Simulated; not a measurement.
`[CH3][GaH][CH]=O` + `O=CO` → `O=COC=O` + `[CH3][GaH2]`  (substitution at a C–Ga bond)

Isolated molecules relaxed with PBE0-D4/def2-TZVP; ΔE leaves out vibrations. CCSD(T)/CBS adds triple-zeta CCSD(T) − MP2 to the extrapolated MP2 energy (def2 sets, frozen cores). This one scheme is used for every species. Functionals use def2-TZVPP. For Ga outer-core shells are correlated without core-valence functions, which leaves a few kJ/mol of doubt a bond. Scalar relativity is left out up to krypton. Each species was taken in one conformer, which may not be the lowest.

(1) Is it downhill or uphill in electronic energy at CCSD(T)/CBS, and by how much? (An estimate is asked.)

(2) What do these levels give: revPBE-D4, r2SCAN-D4, r2SCAN0-D4, BHLYP-D4, ωB97X-V, ωB97M-V, B2PLYP, PBE-QIDH, PBE0, BHLYP, CCSD(T)/def2-SVP, CCSD/def2-TZVPP? (Estimate.)

Largest T1 diagnostic among the species: 0.017.

Answers

(1) Computed: Uphill: ΔE = +6.1 kJ/mol.

(2) The calculation gave: revPBE-D4 0.6, r2SCAN-D4 -4.4, r2SCAN0-D4 -4.9, BHLYP-D4 -2.4, ωB97X-V -4.6, ωB97M-V -1.5, B2PLYP -0.5, PBE-QIDH -2.4, PBE0 -0.6, BHLYP -3.7, CCSD(T)/def2-SVP -16.0, CCSD/def2-TZVPP 1.6 kJ/mol.

Leaving LDA and LC-ωPBE aside and taking each functional with its dispersion term where it has one, the values, not all of them listed here, spread over 15.2 kJ/mol, from B97M-V to BLYP-D4. LDA lies −11.2 kJ/mol from PBE without D4. At CCSD(T), def2-SVP lies −22.1 kJ/mol from the extrapolated value and def2-TZVPP −4.9 kJ/mol.

Wall-clock times of runs on species here (5 to 9 atoms): BLYP-D4/def2-TZVPP single point (4 runs), 1.2 to 3.1 s each; BHLYP-D4/def2-TZVPP single point (4 runs), 1.6 to 5.5 s each; wB97X-V/def2-TZVPP single point (4 runs), 3.2 to 12 s each; PBE0-D4/def2-TZVP vibrational analysis (4 runs), 51 s to 3.1 min each. They ran on 2 threads of various AMD EPYC, Arm Neoverse and Intel Xeon processors (where recorded). Some hosts were shared with other jobs. The program was a development build.
